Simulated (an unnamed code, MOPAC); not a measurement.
System: HBr₂, net charge -1, singlet state. SMILES: Br.[Br-]

Atoms: Br1, H2, Br3. Bonds: Br1-H2, H2-Br3.

Bond lengths (Å) and angles (degrees) optimised at AM1 with MOPAC; PM7 with MOPAC; MNDO with MOPAC; MP2/6-31G* with LANL2DZ past Ar with the unnamed code, each started from the B3LYP-D3(BJ)/def2-TZVP structure (unnamed code) of the last column. A row stands for all coordinates that are equal there. 6-31G* holds six Cartesian d functions. No wavenumbers were computed at MNDO, MP2/6-31G* with LANL2DZ past Ar, so these may be saddle points.

```csv
coordinate,AM1,PM7,MNDO,MP2/6-31G* with LANL2DZ past Ar,B3LYP-D3(BJ)/def2-TZVP
Br1-H2,1.692,1.729,1.672,1.780,1.725
Br1-H2-Br3,180.0,180.0,180.0,180.0,180.0
```

Mean signed difference of all 2 bond lengths from B3LYP-D3(BJ)/def2-TZVP: AM1 -0.033 Å, PM7 0.004 Å, MNDO -0.053 Å, MP2/6-31G* with LANL2DZ past Ar 0.055 Å.
